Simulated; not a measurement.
All-electron atom: Cd4+ in [Kr] 4d8 (the NIST ground configuration).

All-electron calculation, Dirac Kohn-Sham, PBE, spin-unpolarised, spherical densities, finite nucleus; open shells are shared between the two j in proportion to 2j + 1; Fermi nuclear charge, rms radius 4.6087 fm. Program: a radial shooting solver on a logarithmic mesh with Libxc functionals.

Energy parts (hartree):
part                        energy
total                  -5591.55510
kinetic                 5863.43885
electron-nucleus      -13478.88171
Hartree                 2176.83890
exchange-correlation    -152.95115

Orbitals (lengths in bohr, moments of r in powers of bohr; <r^-3> diverges for s and p1/2; r(90%) holds 90 % of the orbital's charge):
orbital	occ.	eigenvalue (hartree)	<r^4>	r(90%)	<1/r>	<r^-3>
1s1/2	2	-976.1907	4.065e-06	0.0546	50.64	-
2s1/2	2	-146.6260	0.0007160	0.203	11.69	-
2p1/2	2	-136.6431	0.0004648	0.182	11.67	-
2p3/2	4	-129.5704	0.0005392	0.189	10.94	3751
3s1/2	2	-28.97402	0.03297	0.527	4.106	-
3p1/2	2	-24.97358	0.03242	0.526	4.012	-
3p3/2	4	-23.70976	0.03647	0.542	3.833	682.1
3d3/2	4	-16.63243	0.03234	0.526	3.672	105.6
3d5/2	6	-16.37553	0.03357	0.531	3.626	99.16
4s1/2	2	-5.85771	1.094	1.26	1.595	-
4p1/2	2	-4.56106	1.461	1.36	1.481	-
4p3/2	4	-4.33987	1.647	1.40	1.425	119.5
4d3/2	3.2	-2.31531	4.076	1.76	1.157	12.86
4d5/2	4.8	-2.28476	4.242	1.78	1.143	11.98
5s1/2	0	-1.62278	36.65	3.04	0.6127	-
5p1/2	0	-1.30499	58.80	3.42	0.5417	-
5p3/2	0	-1.27218	64.22	3.50	0.5278	17.92

The highest occupied level is 4d5/2 at -62.172 eV. The electron density at the nucleus is 1.595e+05 e/bohr^3. Summed over all electrons, <r^2> = 22.90 bohr^2, which gives a Langevin (diamagnetic) susceptibility term of -18.1 x 10^-6 cm^3/mol. The density falls to 0.001 e/bohr^3 at r = 2.86 bohr. For comparison, the ionisation energy in NIST's Atomic Spectra Database is 68 eV (theoretical). In exact Kohn-Sham theory the highest level is minus the ionisation energy, but local and semilocal functionals leave it too shallow, through self-interaction and a potential that decays too fast; potentials with the right tail come closer.

Beside tabulated values, note that spin-unpolarised runs miss the spin-polarisation part of the exchange energy of open shells.

Run time: the run behind this took 0.09 s (wall time) on one thread (processor not recorded).
